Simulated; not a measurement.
Results of a calculation; reference values are marked as such.
Task: The mean radii <r> (bohr) of the occupied orbitals of an atom or ion are listed with their occupations. Level of theory: Dirac Kohn-Sham, LB94 model potential, spin-unpolarised, spherical densities, finite nucleus; Fermi nuclear charge, rms radius of each element as measured or else 0.836 A^(1/3) + 0.57 fm (a radial shooting solver on a logarithmic mesh with Libxc functionals).

| orbital | occ. | <r> |
|---|---|---|
| 1s1/2 | 2 | 0.01142 |
| 2s1/2 | 2 | 0.04697 |
| 2p1/2 | 2 | 0.03723 |
| 2p3/2 | 4 | 0.04910 |
| 3s1/2 | 2 | 0.1232 |
| 3p1/2 | 2 | 0.1147 |
| 3p3/2 | 4 | 0.1358 |
| 3d3/2 | 4 | 0.1163 |
| 3d5/2 | 6 | 0.1223 |
| 4s1/2 | 2 | 0.2654 |
| 4p1/2 | 2 | 0.2616 |
| 4p3/2 | 4 | 0.3014 |
| 4d3/2 | 4 | 0.2941 |
| 4d5/2 | 6 | 0.3052 |
| 4f5/2 | 6 | 0.2860 |
| 4f7/2 | 8 | 0.2912 |
| 5s1/2 | 2 | 0.5303 |
| 5p1/2 | 2 | 0.5424 |
| 5p3/2 | 4 | 0.6208 |
| 5d3/2 | 4 | 0.6626 |
| 5d5/2 | 6 | 0.6861 |
| 6s1/2 | 2 | 1.043 |
| 6p1/2 | 2 | 1.100 |
| 5f5/2 | 5 | 0.7973 |
| 6p3/2 | 4 | 1.246 |

Name the element and its charge. Open shells, if any, fill j = l - 1/2 first.

Result: Z = 103, lawrencium, charge +12: Lr12+ in [Rn] 5f5. The 1s radius gives Z: for a bare nucleus <r> = (2 gamma + 1)/(2Z) with gamma = sqrt(1 - (Z/c)^2), 0.01126 bohr for Z = 103, and screening makes it slightly larger (0.01142 here). The occupations add up to 91, and the charge is Z minus that.

Time and hardware: the run behind this took 0.23 s on one thread (processor not recorded).
